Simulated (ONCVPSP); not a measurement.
Hardness and transferability of assorted potentials

Generated with ld1.x 7.5 (TM, RRKJ, ultrasoft, PAW), atompaw 4.2 or ONCVPSP 4.0.1. The cutoff is in Ry: for ld1.x and atompaw files where the sum of valence levels is converged to 10 mRy in a Bessel basis, for ONCV files where the hardest occupied wave has 1 mHa per electron of residual kinetic energy. The error is the largest all-electron minus pseudo excitation energy over each file’s own four to seven test configurations (ionisations up to +4, promotions, holes and added fractions of an electron), all of which were solved. The labels leave out finer settings (local radius, basis sizes, second energies), which also bear on the numbers. Spin-polarised tests are not counted. The rows are a selection from randomly drawn settings: files with unsolved tests, undetermined cutoffs or missed reference levels are left out.

A true bound ghost makes a file unfit for plane-wave use even where its test errors are small: the radial tests pick states by their node count and pass the ghost by.

```tsv
element	potential	cutoff (Ry)	largest error (meV)	bound ghosts
Li	ONCV, LDA (Perdew-Wang 92), non-relativistic, rc 1.15/1.15 (sp), local smoothed, core correction no, reference 1s2 2s0.5, qcut 12.1/7.2, projectors 2/3	90	+678	none
B	ONCV, PBE, scalar-relativistic, rc 1.35/3.20/3.05 (spd), local smoothed, core correction yes, reference 2s1.5 2p1.5, qcut 4/5.1/3.6, projectors 2/2/2	42	+389	d
I	ONCV, PBE, scalar-relativistic, rc 1.55/2.00/1.20 (spd), local smoothed, core correction yes, reference 4d10 5s2 5p5, qcut 4.2/4/11.5, projectors 2/2/2	165	-15	s
Ta	ONCV, LDA (Perdew-Wang 92), scalar-relativistic, rc 2.10/2.00/2.75 (spd), local smoothed, core correction yes, reference 5s2 5p6 5d3 6s1.5, qcut 7.3/7.8/5.1, projectors 2/2/2	28	-7.3	none
Ir	ONCV, BLYP, scalar-relativistic, rc 2.45/2.15/1.45/0.65 (spdf), local smoothed, core correction yes, reference 4f14 5d7 6s1, qcut 2.4/3.2/6.5/22.8, projectors 2/1/2/3	520	-1347	s, p
Pt	ONCV, LDA (Perdew-Wang 92), fully relativistic, rc 2.06/1.82/2.30 (spd), local smoothed, core correction yes, reference 5s2 5p6 5d8 6s2, qcut 8.8/11.1/9.6, projectors 2/2/2	70	-767	none
Md	ONCV, PBE, scalar-relativistic, rc 1.65/2.80/1.00/1.40 (spdf), local smoothed, core correction yes, reference 5d10 5f13 6s2 6p6 7s1.5 7p0.5, qcut 6.4/5.6/17.8/14.2, projectors 2/2/1/2	172	-324	s, p
```

Problem. Fill in the row for Cd: ONCV, BLYP, scalar-relativistic, rc 1.65/1.50/1.80 (spd), local smoothed, core correction yes, reference 4s2 4p6 4d10 5s2, qcut 5.5/8.4/10.1, projectors 2/2/2.

Solution. cutoff 63 Ry, largest error -16 meV, bound ghosts: none.

Problem. Fill in the row for Ba: ONCV, PBE, scalar-relativistic, rc 3.64/1.80/2.60 (spd), local smoothed, core correction no, reference 5s2 5p6 6s2, qcut 5/5.4/4.3, projectors 3/2/2.

Solution. cutoff 25 Ry, largest error -2.5 meV, bound ghosts: none.

Cost: 9 timed runs behind this needed 2.9 to 9.3 s of wall time each (median 6.6 s), on one thread (processor not recorded).
